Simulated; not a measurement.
Results of a calculation; reference values are marked as such.
Charge is removed step by step from the 6p down level of Cn, starting from [Hg] 5f14 6p(up 3, down 3) 6d10 7s2. Code: a radial shooting solver on a logarithmic mesh with Libxc functionals. Model: scalar-relativistic Kohn-Sham, LDA (Slater exchange, Perdew-Wang correlation), spin-polarised, spherical densities, finite nucleus; Fermi nuclear charge, rms radius 6.07 fm (estimated from 0.836 A^(1/3) + 0.57 fm).

| removed (e) | E - E(0) (eV) | eigenvalue (eV) | E minus straight line (eV) |
|---|---|---|---|
| 0 | 0.000 | -61.499 | 0.000 |
| 0.1 | 6.196 | -62.672 | -0.553 |
| 0.2 | 12.510 | -63.865 | -0.987 |
| 0.3 | 18.945 | -65.076 | -1.301 |
| 0.4 | 25.501 | -66.303 | -1.494 |
| 0.5 | 32.181 | -67.548 | -1.563 |
| 0.6 | 38.986 | -68.808 | -1.506 |
| 0.7 | 45.917 | -70.084 | -1.324 |
| 0.8 | 52.977 | -71.374 | -1.012 |
| 0.9 | 60.167 | -72.679 | -0.572 |
| 1 | 67.487 | -73.997 | 0.000 |

Removing the whole electron costs 67.487 eV by Delta-SCF, against 61.499 eV from minus the eigenvalue at the starting occupation. Slater's transition state (half an electron removed) gives 67.548 eV. Integrating minus the eigenvalue over the occupation (Janak's theorem) gives 67.614 eV. In this scalar-relativistic scheme the density is built from large components alone, so the theorem holds only approximately. The mean slope of the eigenvalue, de/dn, is 12.5 eV per electron.

Timing: 11 timed runs behind this needed 0.37 to 0.39 s of wall time each (median 0.37 s), on one thread (processor not recorded).
